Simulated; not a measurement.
`C[S][AlH][OH]` + `[CH3][AlH][C](=O)S` → `O=[C](S)[AlH][OH]` + `[CH3][AlH][S]C`  (redistribution)

Calculated with an electronic-structure code (gas phase, PBE0-D4/def2-TZVP geometries, no zero-point term in ΔE). CCSD(T)/CBS is the MP2 limit (def2-TZVPP, def2-QZVPP) plus CCSD(T) − MP2 in def2-TZVPP, frozen cores. Each species was taken in one conformer, which may not be the lowest.

`C[S][AlH][OH]`:

Z-matrix (Å, degrees):
```
C
S 1 1.823
H 1 1.090 2 111.8
H 1 1.089 2 108.8 3 120.5
H 1 1.089 2 108.7 3 -120.4
Al 2 2.172 1 100.3 3 -0.7
O 6 1.690 2 120.9 1 180.0
H 6 1.575 2 120.1 1 -0.1
H 7 0.955 6 125.0 2 -0.1
```

`[CH3][AlH][C](=O)S`:

```xyz
10

C     1.393   -0.361    0.638
Al   -0.541   -0.261    0.845
C    -1.655    0.407   -0.706
O    -2.853    0.491   -0.654
S    -0.811    0.898   -2.239
H     1.882   -0.740    1.538
H     1.823    0.623    0.419
H     1.674   -1.018   -0.193
H    -1.339   -0.665    2.149
H     0.427    0.627   -1.796
```

`O=[C](S)[AlH][OH]`:

Z-matrix (Å, degrees):
```
C
S 1 1.811
Al 1 2.013 2 120.5
O 1 1.203 2 119.0 3 -178.7
H 2 1.343 1 95.4 3 -2.2
O 3 1.688 1 119.5 2 -28.2
H 3 1.569 1 121.1 2 152.5
H 6 0.955 3 127.7 1 -8.2
```

`[CH3][AlH][S]C`:

Z-matrix (Å, degrees):
```
C
Al 1 1.951
H 1 1.095 2 111.6
H 1 1.093 2 111.1 3 120.1
H 1 1.095 2 111.7 3 -119.7
S 2 2.176 1 120.8 3 60.0
H 2 1.584 1 124.6 3 -120.0
C 6 1.821 2 103.6 1 0.0
H 8 1.089 6 108.8 2 120.6
H 8 1.089 6 108.8 2 -120.6
H 8 1.089 6 112.0 2 -0.0
```

```tsv
species	HF/CBS(def2) energy (Eh)
`C[S][AlH][OH]`	-755.28662
`[CH3][AlH][C](=O)S`	-793.05683
`O=[C](S)[AlH][OH]`	-828.96700
`[CH3][AlH][S]C`	-719.37675
```

Q: Work out ΔE.

A: ΔE = (-828.96700) + (-719.37675) − (-755.28662) − (-793.05683) = -0.00030 Eh = -0.8 kJ/mol. CCSD(T)/CBS gives -1.2 kJ/mol.

Largest T1 diagnostic among the species: 0.017.

Wall times of runs on species here (8 to 11 atoms): PBE0-D4/def2-TZVPP single point (4 runs), 3.1 to 4.7 s each on 2 to 4 threads; MP2/def2-QZVPP single point (4 runs), 21 to 35 s each on 2 to 4 threads; PBE0-D4/def2-TZVP relaxation (4 runs), 26 s to 2 min each on 2 to 4 threads; CCSD(T)/def2-TZVPP single point (4 runs), 99 s to 2.5 min each on 2 to 4 threads; PBE0-D4/def2-TZVP vibrational analysis (3 runs), 2.5 to 4.1 min each on 2 threads. The processor was Arm Neoverse V1 (where recorded). Some hosts were shared, so the times are rough. The program was a development build.
